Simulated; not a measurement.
Fl, 114 electrons, occupied as [Rn] 5f14 6d10 7s2 7p2 (a chosen configuration; the ground configuration is not known).

All-electron calculation, scalar-relativistic Kohn-Sham, PBE, spin-polarised, spherical densities, point nucleus; open shells are filled with parallel spins first (spin-orbit coupling, left out, can overturn this in heavy ions). Program: a radial shooting solver on a logarithmic mesh with Libxc functionals.

Energy parts (eV):
| part | energy |
|---|---|
| total | -1345219.26 |
| kinetic | 1856604.73 |
| electron-nucleus | -3656456.32 |
| Hartree | 473939.10 |
| exchange-correlation | -19306.77 |

Orbitals (lengths in bohr, moments of r in powers of bohr; r(90%) holds 90 % of the orbital's charge):
1s up: occ. 1; eigenvalue (eV) -203916.9; <r> 0.009354; r(90%) 0.0180
1s down: occ. 1; eigenvalue (eV) -203916.9; <r> 0.009354; r(90%) 0.0180
2s up: occ. 1; eigenvalue (eV) -41926.98; <r> 0.03942; r(90%) 0.0626
2s down: occ. 1; eigenvalue (eV) -41926.98; <r> 0.03942; r(90%) 0.0626
2p up: occ. 3; eigenvalue (eV) -30721.13; <r> 0.04060; r(90%) 0.0669
2p down: occ. 3; eigenvalue (eV) -30721.12; <r> 0.04060; r(90%) 0.0669
3s up: occ. 1; eigenvalue (eV) -11277.82; <r> 0.1035; r(90%) 0.153
3s down: occ. 1; eigenvalue (eV) -11277.81; <r> 0.1035; r(90%) 0.153
3p up: occ. 3; eigenvalue (eV) -8304.876; <r> 0.1145; r(90%) 0.172
3p down: occ. 3; eigenvalue (eV) -8304.870; <r> 0.1145; r(90%) 0.172
3d up: occ. 5; eigenvalue (eV) -6637.218; <r> 0.1060; r(90%) 0.164
3d down: occ. 5; eigenvalue (eV) -6637.214; <r> 0.1060; r(90%) 0.164
4s up: occ. 1; eigenvalue (eV) -3252.148; <r> 0.2208; r(90%) 0.316
4s down: occ. 1; eigenvalue (eV) -3252.141; <r> 0.2208; r(90%) 0.316
4p up: occ. 3; eigenvalue (eV) -2294.704; <r> 0.2511; r(90%) 0.362
4p down: occ. 3; eigenvalue (eV) -2294.696; <r> 0.2511; r(90%) 0.362
4d up: occ. 5; eigenvalue (eV) -1660.802; <r> 0.2595; r(90%) 0.382
4d down: occ. 5; eigenvalue (eV) -1660.794; <r> 0.2595; r(90%) 0.382
4f up: occ. 7; eigenvalue (eV) -1081.295; <r> 0.2459; r(90%) 0.373
4f down: occ. 7; eigenvalue (eV) -1081.288; <r> 0.2459; r(90%) 0.373
5s up: occ. 1; eigenvalue (eV) -860.8793; <r> 0.4347; r(90%) 0.611
5s down: occ. 1; eigenvalue (eV) -860.8657; <r> 0.4347; r(90%) 0.611
5p up: occ. 3; eigenvalue (eV) -542.0100; <r> 0.5084; r(90%) 0.719
5p down: occ. 3; eigenvalue (eV) -541.9978; <r> 0.5084; r(90%) 0.719
5d up: occ. 5; eigenvalue (eV) -309.6121; <r> 0.5720; r(90%) 0.822
5d down: occ. 5; eigenvalue (eV) -309.5956; <r> 0.5720; r(90%) 0.822
6s up: occ. 1; eigenvalue (eV) -164.7712; <r> 0.8772; r(90%) 1.23
6s down: occ. 1; eigenvalue (eV) -164.7336; <r> 0.8773; r(90%) 1.23
5f up: occ. 7; eigenvalue (eV) -98.1058; <r> 0.6727; r(90%) 1.01
5f down: occ. 7; eigenvalue (eV) -98.0824; <r> 0.6727; r(90%) 1.01
6p up: occ. 3; eigenvalue (eV) -77.2699; <r> 1.106; r(90%) 1.57
6p down: occ. 3; eigenvalue (eV) -77.2432; <r> 1.106; r(90%) 1.57
6d up: occ. 5; eigenvalue (eV) -17.0658; <r> 1.554; r(90%) 2.32
6d down: occ. 5; eigenvalue (eV) -16.8407; <r> 1.538; r(90%) 2.29
7s up: occ. 1; eigenvalue (eV) -16.0256; <r> 2.162; r(90%) 3.14
7s down: occ. 1; eigenvalue (eV) -15.3197; <r> 2.134; r(90%) 3.09
7p up: occ. 2; eigenvalue (eV) -3.6100; <r> 3.566; r(90%) 5.42
7p down: occ. 0; eigenvalue (eV) -2.4322; <r> 3.537; r(90%) 5.37

The highest occupied level is 7p up at -3.610 eV. Spin moment in Bohr magnetons: 2.

Cost: the calculation behind this took 3.4 s of wall time on one thread (processor not recorded).
